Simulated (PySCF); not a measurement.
Isomers of C5H12Si2, mass 128.048 u with the commonest isotopes. Theory: PBE0/def2-SVPD in PySCF (dipole) on a GFN2-xTB geometry, gas phase. One conformer each, none proved a minimum here; rigid rotors.

Task: Order these by rotational constant A, largest first.
A. `[CH2:1]=[CH:2][CH2:3]/[C:4]([SiH3:5])=[CH:6]/[SiH3:7]` with C1–C2–C3–C4 116°, C2–C3–C4–Si5 69°
B. `[CH:1]#[C:2][C@@H:3]([SiH3:4])[C@H:5]([CH3:6])[SiH3:7]` with C2–C3–C5–C6 -172°
C. `[CH3:1][CH2:2][CH2:3][SiH2:4][C:5]#[C:6][SiH3:7]` with C1–C2–C3–Si4 179°, C2–C3–Si4–C5 -60°
D. `[CH2:1]1[SiH2:2][CH:3]([CH:4]2[CH2:5][CH2:6]2)[SiH2:7]1` with Si2–C3–C4–C5 32°, Si7–C1–Si2–C3 -8°, C1–Si2–C3–C4 132°, C3–C4–C5–C6 -110°, Si2–C3–Si7–C1 -8°
E. `[SiH3:1]/[CH:2]=[C:3](/[SiH3:4])[CH:5]1[CH2:6][CH2:7]1` with C2–C3–C5–C6 -132°
F. `[CH3:1][CH:2]([CH3:3])[SiH2:4][C:5]#[C:6][SiH3:7]` with C1–C2–Si4–C5 61°

Result: F (2943 MHz), D (2855 MHz), C (2532 MHz), A (2424 MHz), E (2237 MHz), B (2129 MHz).

Task: Order these by rotational constant B, smallest first.
A. `[SiH3:1]/[CH:2]=[C:3](/[SiH3:4])[CH:5]1[CH2:6][CH2:7]1` with C2–C3–C5–C6 -132°
B. `[CH3:1][CH2:2][CH2:3][SiH2:4][C:5]#[C:6][SiH3:7]` with C1–C2–C3–Si4 179°, C2–C3–Si4–C5 -60°
C. `[CH2:1]=[CH:2][CH2:3]/[C:4]([SiH3:5])=[CH:6]/[SiH3:7]` with C1–C2–C3–C4 116°, C2–C3–C4–Si5 69°
D. `[CH3:1][CH:2]([CH3:3])[SiH2:4][C:5]#[C:6][SiH3:7]` with C1–C2–Si4–C5 61°
E. `[CH:1]#[C:2][C@@H:3]([SiH3:4])[C@H:5]([CH3:6])[SiH3:7]` with C2–C3–C5–C6 -172°
F. `[CH2:1]1[SiH2:2][CH:3]([CH:4]2[CH2:5][CH2:6]2)[SiH2:7]1` with Si2–C3–C4–C5 32°, Si7–C1–Si2–C3 -8°, C1–Si2–C3–C4 132°, C3–C4–C5–C6 -110°, Si2–C3–Si7–C1 -8°

Result: B (652.1 MHz), D (698.9 MHz), C (970.6 MHz), A (1159 MHz), E (1321 MHz), F (1369 MHz).

Task: Order these by rotational constant C, smallest first.
A. `[CH2:1]=[CH:2][CH2:3]/[C:4]([SiH3:5])=[CH:6]/[SiH3:7]` with C1–C2–C3–C4 116°, C2–C3–C4–Si5 69°
B. `[CH3:1][CH2:2][CH2:3][SiH2:4][C:5]#[C:6][SiH3:7]` with C1–C2–C3–Si4 179°, C2–C3–Si4–C5 -60°
C. `[CH2:1]1[SiH2:2][CH:3]([CH:4]2[CH2:5][CH2:6]2)[SiH2:7]1` with Si2–C3–C4–C5 32°, Si7–C1–Si2–C3 -8°, C1–Si2–C3–C4 132°, C3–C4–C5–C6 -110°, Si2–C3–Si7–C1 -8°
D. `[SiH3:1]/[CH:2]=[C:3](/[SiH3:4])[CH:5]1[CH2:6][CH2:7]1` with C2–C3–C5–C6 -132°
E. `[CH3:1][CH:2]([CH3:3])[SiH2:4][C:5]#[C:6][SiH3:7]` with C1–C2–Si4–C5 61°
F. `[CH:1]#[C:2][C@@H:3]([SiH3:4])[C@H:5]([CH3:6])[SiH3:7]` with C2–C3–C5–C6 -172°

Result: B (537.6 MHz), E (651.1 MHz), A (768.9 MHz), D (826.0 MHz), F (864.3 MHz), C (1080 MHz).

| SMILES | point group | Ia (u·Å²) | Ib (u·Å²) | Ic (u·Å²) | κ | μa (D) | μb (D) | μc (D) |
| --- | --- | --- | --- | --- | --- | --- | --- | --- |
| C#C[C@@H]([SiH3])[C@H](C)[SiH3] | C1 | 237.37 | 382.56 | 584.74 | -0.28 | 0.03 | 0.67 | 0.11 |
| C=CC/C([SiH3])=C/[SiH3] | C1 | 208.49 | 520.66 | 657.29 | -0.76 | 0.66 | 0.18 | 0.37 |
| C1[SiH2]C(C2CC2)[SiH2]1 | C1 | 176.99 | 369.23 | 467.91 | -0.67 | 0.03 | 0.14 | 0.22 |
| CCC[SiH2]C#C[SiH3] | C1 | 199.62 | 775.06 | 940.06 | -0.89 | 0.53 | 0.50 | 0.12 |
| [SiH3]/C=C(/[SiH3])C1CC1 | C1 | 225.94 | 436.14 | 611.87 | -0.53 | 0.63 | 0.66 | 0.03 |
| CC(C)[SiH2]C#C[SiH3] | Cs | 171.72 | 723.08 | 776.23 | -0.96 | 0.44 | 0.52 | 0.00 |

Run times: 6 timed runs behind this (TDDFT PBE0/def2-SVPD; inputs of 19 atoms) took 74 s to 1.7 min of wall time each (median 94 s), on one thread of Arm Neoverse N1 or Arm Neoverse V1. The hosts were shared with other jobs, which can slow a run.
